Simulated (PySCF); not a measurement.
**One change to the structure, seen by NMR**

Starting compound: `C(=C)[C@H]1C[Si@@H](O)C1`, C5H10OSi.

¹H NMR (400 MHz, computed): δ 5.97 (m, 1H), 5.14 (m, 1H), 5.11 (m, 1H), 5.04 (m, 1H), 2.41 (m, 1H), 2.01 (m, 2H), 1.75 (br s, 1H), 1.35 (m, 2H). ¹³C{¹H} NMR (computed): δ 155.6 (CH), 116.5 (CH2), 34.0 (CH2), 33.7 (CH).

PySCF 2.14.0 with density-fitted response routines calculation with GIAO PBE0/pcSseg-1 shieldings and coordinates at the GFN2-xTB level; relativity neglected, no solvent model, single conformer, equivalent nuclei averaged.

δ = σ(ref) − σ, references computed at the same level: ¹H, ¹³C vs TMS. Where no couplings were computed, multiplicities follow the n + 1 count of equivalent neighbours, and m marks all less simple cases (inequivalent or close neighbours, rings, F or P nearby). Shifts are as computed. Against solution values, carbons near 30 ppm lie about +3 ppm off and those near 130 ppm about +5 ppm. Of 1211 compounds with measured shifts, 218 miss one by over three times the rms of a fit or turn the order of signals round; such compounds aren't used in these exercises. OH and NH positions are gas-phase values without hydrogen bonding to other molecules.

Product 1. ¹H NMR (400 MHz, computed): δ 6.34 (m, 1H), 5.37 (m, 1H), 5.28 (m, 1H), 5.20 (m, 1H), 2.02 (br s, 1H), 1.71 (m, 2H), 1.48 (m, 2H), 0.68 (br s, 1H). ¹³C{¹H} NMR (computed): δ 157.4 (CH), 112.7 (CH2), 76.8 (C), 40.9 (CH2).

Product 2. ¹H NMR (400 MHz, computed): δ 6.50 (m, 1H), 5.24 (m, 1H), 5.22 (m, 1H), 5.08 (m, 1H), 2.90 (m, 1H), 2.90 (br s, 1H), 2.40 (m, 1H), 1.89 (m, 1H), 1.81 (d, 1H), 1.59 (m, 1H). ¹³C{¹H} NMR (computed): δ 152.3 (CH), 119.2 (CH2), 86.2 (C), 80.4 (CH), 36.5 (CH), 33.5 (CH), 32.4 (CH2).

Product 3. ¹H NMR (400 MHz, computed): δ 5.29 (m, 1H), 1.87 (m, 1H), 1.77 (m, 2H), 1.50 (br s, 1H), 1.33 (m, 2H), 1.13 (m, 2H), 0.92 (t, 3H). ¹³C{¹H} NMR (computed): δ 38.7 (CH2), 33.0 (CH), 31.6 (CH2), 15.1 (CH3).

Product 4. ¹H NMR (400 MHz, computed): δ 6.10 (m, 1H), 5.82 (m, 1H), 5.02 (m, 1H), 4.98 (m, 1H), 4.89 (m, 1H), 4.42 (m, 1H), 2.53 (m, 1H), 2.10 (m, 1H), 1.68 (m, 1H), 1.15 (br s, 1H). ¹³C{¹H} NMR (computed): δ 153.9 (CH), 113.1 (CH2), 33.0 (CH2), 28.7 (CH).

Question: Each product comes from one edit: H on C replaced by ethynyl (`C#C[C@@H]1[C@H](C=C)C[Si@@H]1O`); C replaced by Si (`C=C[C@@H]1C[Si@@H](O)[SiH2]1`); H on C replaced by OH (`C=C[C@]1(O)C[Si@@H](O)C1`); H2 added to a C-C multiple bond (`CC[C@H]1C[Si@H](O)C1`). Which is which?

Answer: 
- Product 1: H on C replaced by OH, C=C[C@]1(O)C[Si@@H](O)C1. δC 76.8: allylic fully substituted sp3 carbon bonded to O; deshielded by the electronegative neighbour. δH 2.02: hydrogen on an oxygen bonded to Si; exchangeable; this is the value without hydrogen bonding to other molecules.
- Product 2: H on C replaced by ethynyl, C#C[C@@H]1[C@H](C=C)C[Si@@H]1O. δC 86.2: alkyne carbon; sp carbons lie upfield of alkene carbons because the cylindrical π system leaves one tensor component strongly shielded. δC 80.4: terminal alkyne carbon; sp carbons lie upfield of alkene carbons because the cylindrical π system leaves one tensor component strongly shielded.
- Product 3: H2 added to a C-C multiple bond, CC[C@H]1C[Si@H](O)C1. δH 1.33: hydrogen on an sp3 CH2; far from electronegative atoms and π systems. δH 0.92: hydrogen on a methyl carbon; far from electronegative atoms and π systems.
- Product 4: C replaced by Si, C=C[C@@H]1C[Si@@H](O)[SiH2]1. δH 4.98, 4.89: hydrogen on a terminal =CH2 carbon; olefinic region. δH 2.53: hydrogen on an allylic sp3 CH bonded to Si; allylic position.

Timing: 5 timed runs behind this (PBE0/pcSseg-1 NMR shielding; inputs of 17 to 19 atoms) needed 25 s to 2 min of wall time each (median 1.8 min), on one thread of various Arm Neoverse and Intel Xeon processors. The hosts were shared with other jobs.
